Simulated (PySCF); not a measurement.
**What settings do to a single point of Tl(CH3)2(OH)**

The sound run of Tl(CH3)2(OH) (singlet) uses PySCF 2.14.0, RKS TPSS, Tl def2-SVP with ECP60, C def2-SVP, H def2-SVP, O def2-SVP; non-relativistic Hamiltonian with scalar-relativistic core potentials where named; density fitting; no spin-orbit coupling, grid (50, 194), threshold 1e-8 Eh and 55 cycles, at the relaxed geometry:

```xyz
11

Tl    0.0728    0.0723    0.0419
C     2.2211   -0.4555   -0.0077
H     2.4380   -0.8181   -1.0247
H     2.8505    0.4123    0.2384
H     2.3565   -1.2686    0.7212
C    -1.5251    1.6193    0.0557
H    -1.7700    1.8596   -0.9923
H    -2.4075    1.2052    0.5681
H    -1.1596    2.5192    0.5748
O    -0.7874   -1.8950    0.0973
H    -1.7611   -1.8328    0.1297
```

There Tl1 has a Mulliken charge of 0.37 e and the dipole about the centre of mass is 2.81 D. Each run below changes one thing and starts from free metal ions and neutral atoms unless it says otherwise; with 55 cycles, smearing, a level shift and second-order steps follow where DIIS fails, and their cycles count. Energy shifts count from the sound run.

| change | outcome | cycles | energy shift (eV) | largest force component (eV/Å) | charge on Tl1 (e) | dipole about the centre of mass (D) |
| --- | --- | --- | --- | --- | --- | --- |
| all coordinates × 1.12 | converged | 11 | 2.43 | 3.67 | 0.46 | 3.25 |
| start from a density of up to 30 smeared cycles (not counted) | converged | 8 | 0.0000 | 0.02 | 0.37 | 2.81 |
| cycle limit 5 | not converged | 5 | – | – | – | – |
| threshold 1e-06 | converged | 8 | 0.0000 | 0.02 | 0.37 | 2.81 |

Question: How does the run with this change end: grid (10, 14)?

Answer: outcome converged, cycles 10, energy shift (eV) 9.04, largest force component (eV/Å) 8.82, charge on Tl1 (e) 0.65, dipole about the centre of mass (D) 3.16.

Unsound on purpose, so not properties of the compound: grid (10, 14).

Forces carry noise of the integration grid, about 0.01 to 0.03 eV/Å.

No frequency check is given that shows the relaxed geometry to be a minimum.

Run times: 7 timed runs behind this (inputs of 11 atoms; 1 unconverged or failed) lasted 3.5 s to 2.4 min of wall time each (median 8.1 s), on 2 threads of Intel Xeon Platinum 8375C (Ice Lake). The hosts were shared with other jobs.
